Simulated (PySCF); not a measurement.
Isomers of C10H14, from PySCF 2.14.0, PBE0-D3(BJ)/def2-SVP geometry optimisation, gas phase. One conformer each, no zero-point energy, no frequencies.

Question: Which isomer lies lowest at this level?
A. `[CH3:1][CH2:2][CH2:3][C:4]1=[CH:5][CH:6]=[CH:7][C:8]12[CH2:9][CH2:10]2` with C1–C2–C3–C4 65°, C2–C3–C4–C5 -90°: A = 1980, B = 1097, C = 831.6 MHz, dipole 1.14 D
B. `[CH:1]#[C:2]/[C:3]([CH3:4])=[CH:5]\[C:6](=[CH2:7])[CH2:8][CH2:9][CH3:10]` with C3–C5–C6–C7 175°, C5–C6–C8–C9 -75°, C6–C8–C9–C10 177°: A = 1498, B = 1067, C = 674.6 MHz, dipole 0.30 D
C. `CC(C)(C)C1=C[C@@H]2C=C[C@H]12`: A = 2595, B = 973.8, C = 896.5 MHz, dipole 0.43 D
D. `[CH2:1]=[CH:2][C:3]1=[CH:4][C@H:5]2[CH2:6][CH2:7][C@@H:8]1[CH2:9][CH2:10]2` with C1–C2–C3–C4 -179°: A = 2406, B = 1074, C = 1050 MHz, dipole 0.56 D
E. `[CH3:1][c:2]1[cH:3][cH:4][cH:5][c:6]([CH:7]([CH3:8])[CH3:9])[cH:10]1` with C5–C6–C7–C8 117°: A = 2181, B = 907.4, C = 747.1 MHz, dipole 0.36 D

Answer: E. That is m-cymene, `CC1=CC(C(C)C)=CC=C1`, 22.7 kcal/mol below the next.

| SMILES | mapped SMILES | E (Eh) | relative (kcal/mol) | relative (kJ/mol) | dipole (D) |
| --- | --- | --- | --- | --- | --- |
| Cc1cccc(C(C)C)c1 | [CH3:1][c:2]1[cH:3][cH:4][cH:5][c:6]([CH:7]([CH3:8])[CH3:9])[cH:10]1 | -388.78047 | 0.0 | 0.0 | 0.36 |
| C=CC1=C[C@H]2CC[C@@H]1CC2 | [CH2:1]=[CH:2][C:3]1=[CH:4][C@H:5]2[CH2:6][CH2:7][C@@H:8]1[CH2:9][CH2:10]2 | -388.74426 | 22.7 | 95.1 | 0.56 |
| CCCC1=CC=CC12CC2 | [CH3:1][CH2:2][CH2:3][C:4]1=[CH:5][CH:6]=[CH:7][C:8]12[CH2:9][CH2:10]2 | -388.71442 | 41.5 | 173.4 | 1.14 |
| CC(C)(C)C1=C[C@@H]2C=C[C@H]12 | [CH3:1][C:2]([CH3:3])([CH3:4])[C:5]1=[CH:6][C@@H:7]2[CH:8]=[CH:9][C@H:10]12 | -388.65797 | 76.9 | 321.6 | 0.43 |
| C#C/C(C)=C\C(=C)CCC | [CH:1]#[C:2]/[C:3]([CH3:4])=[CH:5]\[C:6](=[CH2:7])[CH2:8][CH2:9][CH3:10] | -388.65676 | 77.6 | 324.8 | 0.30 |

As drawn, the lowest has an aromatic ring, which the highest lacks; the highest has a C≡C bond and a C=C bond outside aromatic rings, which the lowest lacks.

Time and hardware: 5 timed runs behind this (PBE0-D3(BJ)/def2-SVP geometry optimisation; inputs of 24 atoms) needed 1.8 to 6.8 min of wall time each (median 3.2 min), on one thread of Arm Neoverse V2 or Intel Xeon Platinum 8488C (where recorded). Some hosts were shared with other jobs.
